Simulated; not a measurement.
The numbers below are computed, except where a source is named.
Cf LXIV, 35 electrons, occupied as [Ar] 3d10 4s2 4p5. Code: a radial shooting solver on a logarithmic mesh with Libxc functionals. Model: Dirac Kohn-Sham, BLYP, spin-unpolarised, spherical densities, finite nucleus; open shells fill j = l - 1/2 first; Fermi nuclear charge, rms radius 5.84 fm (estimated from 0.836 A^(1/3) + 0.57 fm).

Normalised radial functions P(r) = r R(r) (large component), r in bohr:

| r | 3p3/2 | 4p1/2 | 4d5/2 |
|---|---|---|---|
| 0.0009274 | 0.0131 | 0.0808 | 0.0000 |
| 0.001046 | 0.0163 | 0.0896 | 0.0001 |
| 0.001179 | 0.0203 | 0.0995 | 0.0001 |
| 0.001319 | 0.0248 | 0.1099 | 0.0001 |
| 0.001487 | 0.0308 | 0.1223 | 0.0002 |
| 0.001676 | 0.0382 | 0.1363 | 0.0002 |
| 0.00189 | 0.0473 | 0.1520 | 0.0003 |
| 0.002131 | 0.0585 | 0.1699 | 0.0005 |
| 0.002403 | 0.0722 | 0.1900 | 0.0007 |
| 0.002688 | 0.0877 | 0.2112 | 0.0009 |
| 0.00303 | 0.1078 | 0.2368 | 0.0013 |
| 0.003417 | 0.1323 | 0.2657 | 0.0018 |
| 0.003852 | 0.1620 | 0.2982 | 0.0025 |
| 0.004343 | 0.1977 | 0.3349 | 0.0035 |
| 0.004858 | 0.2375 | 0.3731 | 0.0048 |
| 0.005477 | 0.2879 | 0.4186 | 0.0067 |
| 0.006176 | 0.3477 | 0.4691 | 0.0093 |
| 0.006963 | 0.4180 | 0.5245 | 0.0129 |
| 0.007851 | 0.4997 | 0.5847 | 0.0178 |
| 0.008781 | 0.5872 | 0.6448 | 0.0239 |
| 0.009901 | 0.6935 | 0.7124 | 0.0328 |
| 0.01116 | 0.8126 | 0.7819 | 0.0447 |
| 0.01259 | 0.9436 | 0.8510 | 0.0605 |
| 0.01419 | 1.0845 | 0.9165 | 0.0816 |
| 0.01587 | 1.2218 | 0.9705 | 0.1072 |
| 0.0179 | 1.3698 | 1.0157 | 0.1426 |
| 0.02018 | 1.5111 | 1.0412 | 0.1882 |
| 0.02275 | 1.6352 | 1.0393 | 0.2460 |
| 0.02565 | 1.7291 | 1.0015 | 0.3182 |
| 0.02892 | 1.7772 | 0.9191 | 0.4067 |
| 0.03235 | 1.7653 | 0.7952 | 0.5053 |
| 0.03648 | 1.6749 | 0.6069 | 0.6281 |
| 0.04113 | 1.4884 | 0.3599 | 0.7673 |
| 0.04637 | 1.1940 | 0.0591 | 0.9184 |
| 0.05228 | 0.7876 | -0.2821 | 1.0738 |
| 0.05848 | 0.3135 | -0.6163 | 1.2120 |
| 0.06593 | -0.2763 | -0.9592 | 1.3366 |
| 0.07434 | -0.9152 | -1.2445 | 1.4161 |
| 0.08382 | -1.5527 | -1.4238 | 1.4261 |
| 0.0945 | -2.1283 | -1.4501 | 1.3413 |
| 0.1057 | -2.5547 | -1.3052 | 1.1581 |
| 0.1192 | -2.8422 | -0.9549 | 0.8390 |
| 0.1344 | -2.9219 | -0.4196 | 0.3970 |
| 0.1515 | -2.7898 | 0.2473 | -0.1433 |
| 0.1708 | -2.4749 | 0.9583 | -0.7338 |
| 0.1911 | -2.0668 | 1.5664 | -1.2703 |
| 0.2154 | -1.5766 | 2.0576 | -1.7556 |
| 0.2429 | -1.1030 | 2.3056 | -2.0771 |
| 0.2739 | -0.7020 | 2.2815 | -2.1857 |
| 0.3088 | -0.4023 | 2.0170 | -2.0725 |
| 0.3482 | -0.2052 | 1.5964 | -1.7758 |
| 0.3894 | -0.0974 | 1.1578 | -1.3998 |
| 0.4391 | -0.0381 | 0.7301 | -0.9754 |
| 0.495 | -0.0127 | 0.4041 | -0.6037 |
| 0.5582 | -0.0035 | 0.1940 | -0.3284 |
| 0.6293 | -0.0008 | 0.0798 | -0.1553 |
| 0.7039 | -0.0002 | 0.0299 | -0.0674 |
| 0.7936 | 0.0000 | 0.0087 | -0.0232 |
| 0.8948 | 0.0000 | 0.0020 | -0.0064 |

3p3/2: eigenvalue -8684.5 eV, 1 radial node at r = 0.0624 bohr, <r> = 0.142 bohr, 90 % of the charge inside 0.212 bohr. 4p1/2: eigenvalue -4817.9 eV, 2 radial nodes at r = 0.0474, 0.145 bohr, <r> = 0.257 bohr, 90 % of the charge inside 0.370 bohr. 4d5/2 (empty): eigenvalue -4042.1 eV, 1 radial node at r = 0.147 bohr, <r> = 0.277 bohr, 90 % of the charge inside 0.402 bohr.

Time and hardware: the run behind this took 0.09 s of wall time on one thread (processor not recorded).
